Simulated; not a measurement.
All-electron atom: Pd2+ in [Kr] 4d(up 4, down 4) (spins set by hand, not the high-spin state).

Method: scalar-relativistic Kohn-Sham, BLYP, spin-polarised, spherical densities, point nucleus; computed with a radial shooting solver on a logarithmic mesh with Libxc functionals.

Energy parts (eV):
total: -137291.348
kinetic: 142415.460
electron-nucleus: -330647.366
Hartree: 54849.987
exchange-correlation: -3909.429

Orbitals (lengths in bohr, moments of r in powers of bohr; r(90%) holds 90 % of the orbital's charge):
orbital,occ.,eigenvalue (eV),r(90%)
1s,2,-24195.98,0.0571
2s,2,-3554.472,0.214
2p,6,-3189.705,0.196
3s,2,-661.3970,0.559
3p,6,-541.5360,0.570
3d,10,-351.0768,0.567
4s,2,-110.3923,1.37
4p,6,-75.9789,1.53
4d,8,-27.2339,2.18

The highest occupied level is 4d at -27.234 eV. The density falls to 0.001 e/bohr^3 at r = 3.38 bohr. Summed over all electrons, <r^2> = 30.57 bohr^2, which gives a Langevin (diamagnetic) susceptibility term of -24.2 x 10^-6 cm^3/mol.

Cost: the calculation behind this needed 0.17 s on one thread (processor not recorded).
